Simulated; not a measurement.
`[AlH2][SiH2][SiH2][SiH3]` + `Cl[SiH]1CN1` → `[SiH3][Si]1(Cl)CN1` + `[AlH2][SiH2][SiH3]`  (formal exchange of groups at the Si–Si bond)

Program: an electronic-structure code. Geometries: PBE0-D4/def2-TZVP. ΔE: electronic, gas phase. CCSD(T)/CBS adds triple-zeta CCSD(T) − MP2 to the extrapolated MP2 energy (def2 sets, frozen cores). Functionals use def2-TZVPP. One conformer a species, not always the lowest. Close contacts that the SMILES don't draw, and that count in the energies: H···Al 2.01 Å in `[AlH2][SiH2][SiH2][SiH3]`.

```tsv
level	ΔE (kcal/mol)	difference from CCSD(T)/CBS
PBE-D4	3.7	1.1
PBE0-D4	3.7	1.1
ωB97M-V	3.3	0.7
PBE0	2.8	0.2
SCS-MP2/def2-TZVPP	1.1	-1.5
CCSD/def2-TZVPP	1.5	-1.1
CCSD(T)/def2-TZVPP	2.2	-0.4
HF/def2-QZVPP	-3.1	-5.7
SCS-MP2/def2-QZVPP	1.2	-1.4
MP2/CBS(def2)	2.7	0.1
CCSD(T)/CBS	2.6	0
```

Largest T1 diagnostic among the species: 0.014.

The D4 term adds +1.8 kcal/mol with B3LYP and +0.9 kcal/mol with PBE0; it sums over pairs of atoms, weighted by their polarisabilities, and B3LYP, whose exchange is more repulsive, gets the larger term. In def2-TZVPP, CCSD(T) changes the Hartree–Fock value by +5.3 kcal/mol (the triples alone add +0.7 kcal/mol) and MP2 changes it by +5.4 kcal/mol.

B3LYP here is the variant with VWN-RPA as its local correlation; programs differ in this.

CCSD(T)/CBS has its own doubt, a few kJ/mol and more with outer-core shells, so smaller differences from it don't rank the levels.

Wall times of runs on species here (8 to 13 atoms): PBE-D4/def2-TZVPP single point (4 runs), 2.2 to 3.8 s each; B97M-V/def2-TZVPP single point (3 runs), 6.5 to 14 s each; PBE0-D4/def2-TZVP relaxation (4 runs), 22 to 37 s each; PBE0-D4/def2-TZVP vibrational analysis (3 runs), 96 s to 4 min each. They ran on 2 to 4 threads of various Arm Neoverse and Intel Xeon processors. The hosts were shared, and the program was a development build.
